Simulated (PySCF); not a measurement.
MO cations for M along the halogens

PBE0 with double-zeta basis sets in PySCF, for the lowest determinant that a PBE0 search found; no spin–orbit coupling. De refers to high-spin ground-configuration atoms (the charge goes to the atom of lower measured ionisation energy or higher electron affinity, which is not always the lowest computed limit). A positive dipole points towards O; it is taken about the centre of mass and depends on that origin.

```json
{"M": "F", "basis": "def2-SVP", "charged atom": "O+", "state (unpaired electrons)": "triplet (π ↑↑)", "Re (Å)": "1.207", "ωe (cm⁻¹)": "1491", "De (eV)": "3.53", "μ (D)": "0.78"}
{"M": "I", "basis": "def2-SVP", "charged atom": "I+", "state (unpaired electrons)": "triplet (π ↑↑)", "Re (Å)": "1.832", "ωe (cm⁻¹)": "809", "De (eV)": "2.99", "μ (D)": "-1.75"}
{"M": "At", "basis": "def2-SVP", "charged atom": "At+", "state (unpaired electrons)": "triplet (π ↑↑)", "Re (Å)": "1.941", "ωe (cm⁻¹)": "739", "De (eV)": "n/a", "μ (D)": "-1.92"}
```

The shortest bond is that of OF⁺ (1.207 Å), the longest that of AtO⁺ (1.941 Å).

Down a group the atoms grow and get heavier, so bonds lengthen and wavenumbers fall; this series shows no clear exception.

These are scalar-relativistic numbers at best; spin–orbit coupling would shift them, the dissociation energy most. For an ion De counts to the pair picked by the measured ionisation energies or electron affinities, which need not be the lowest pair at this level. States were picked by a PBE0 search and need not be the measured ground states.
